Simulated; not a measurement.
Spin states of [W(O)2F2]+, started from a rough parent molecule geometry. Each multiplicity (2, 4) was relaxed separately from this start (or a copy with other small noise):

```xyz
5

W      0.0931    -0.0338     0.0259
O      1.3539    -0.3957    -1.0633
O      0.5328    -0.0433     1.6614
F     -0.6477     1.5846    -0.3956
F     -1.3320    -1.1118    -0.2284
```

Charge 1. Energies are electronic, without zero-point terms. Only these multiplicities were tried. The multiplicity alone is fixed; the spatial state is the one that the search reached.

**Question.** Give the order of the spin states from PBE/def2-TZVP with def2 ECPs (unrestricted).

**Answer.** Doublet < quartet. The doublet lies lowest; the quartet follows 90.2 kcal/mol above it.

```tsv
state	ΔE (kcal/mol)	<S²>	point group	bonding	Hessian
doublet	0.0	0.77	C2v	same bonds, four-coordinate with largest angles of 116° and 111°	minimum
quartet	90.2	3.77	C2v	same bonds, four-coordinate with largest angles of 130° and 111°	minimum
```

- doublet: distances W1–O2 1.750 Å, W1–O3 1.750 Å, W1–F4 1.819 Å, W1–F5 1.819 Å; angles at W1 98, 111, 111, 111, 111, 116°.
- quartet: distances W1–O2 1.881 Å, W1–O3 1.881 Å, W1–F4 1.809 Å, W1–F5 1.809 Å; angles at W1 65, 111, 111, 111, 111, 130°.

Spin–orbit coupling is left out, which matters for heavy atoms.
quartet: On the way the run lingered on a plateau 2.51 kcal/mol above its end.
